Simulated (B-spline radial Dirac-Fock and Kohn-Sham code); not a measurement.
# Sg⁺: non-radiative channels of the N6 vacancy

System: the Sg⁺ ion in the configuration [Rn] 5f14 6d3 7s2 (predicted ground configuration).

Input file task.json (cfg lists n, l and occupation; rrms is the nuclear radius in fm):

```json
{"items": [{
  "Z": 106,
  "q": 1,
  "cfg": [[1, 0, 2], [2, 0, 2], [2, 1, 6], [3, 0, 2], [3, 1, 6], [3, 2, 10], [4, 0, 2], [4, 1, 6], [4, 2, 10], [4, 3, 14], [5, 0, 2], [5, 1, 6], [5, 2, 10], [5, 3, 14], [6, 0, 2], [6, 1, 6], [6, 2, 3], [7, 0, 2]],
  "A": 269,
  "rrms": 5.9666,
  "do": ["binding", "quiet", "decay"],
  "holes": ["K", "L1", "L2", "L3", "M1", "M2", "M3", "M4", "M5", "N1", "N2", "N3", "N4", "N5", "N6", "N7"]
}]}
```

Launch: `python xray_run.py task.json out`

These are calculated numbers from an atomic code on a B-spline grid; the model is one-electron (LDA, Dirac) transition rates at Dirac-Fock energies. Kinetic energies are configuration averages from the vacuum level; the two-hole energies are estimated from single-hole states.

| transition | kinetic energy (eV) | width (meV) | share (%) |
| --- | --- | --- | --- |
| N6-O3O3 | 25.98 | 4.47 | 0.4 |
| N6-O2O4 | 30.29 | 12.2 | 1.0 |
| N6-O2O5 | 48.66 | 45.6 | 3.8 |
| N6-O1O6 | 119.3 | 93.5 | 7.7 |
| N6-O1O7 | 123.1 | 24.2 | 2.0 |
| N6-O2P1 | 156.1 | 6.91 | 0.6 |
| N6-O3O4 | 170.6 | 39.2 | 3.2 |
| N6-O3O5 | 193.5 | 25.0 | 2.1 |
| N6-O2O6 | 217.9 | 86.7 | 7.1 |
| N6-O2P3 | 219.0 | 5.61 | 0.5 |
| N6-O2O7 | 221.0 | 17.8 | 1.5 |
| N6-O4O5 | 335.7 | 11.3 | 0.9 |
| N6-O3O6 | 359.7 | 128 | 10.5 |
| N6-O3O7 | 364.0 | 6.99 | 0.6 |
| N6-O4O6 | 505.7 | 114 | 9.4 |
| N6-O4O7 | 507.6 | 9.67 | 0.8 |
| N6-O5O6 | 525.0 | 174 | 14.3 |
| N6-O5O7 | 530.1 | 3.99 | 0.3 |
| N6-O6P1 | 630.2 | 16.3 | 1.3 |
| N6-O6P2 | 665.4 | 15.5 | 1.3 |
| N6-O6P3 | 692.7 | 19.9 | 1.6 |
| N6-O6O6 | 693.0 | 115 | 9.5 |
| N6-O6O7 | 696.3 | 189 | 15.5 |
| N6-O6P5 | 731.0 | 4.54 | 0.4 |

The listed channels hold 96 % of the non-radiative rate. Summed by principal shells, of 1.21 eV in all: NOO 91.3 %, NOP 8.3 %, NOQ 0.3 %.
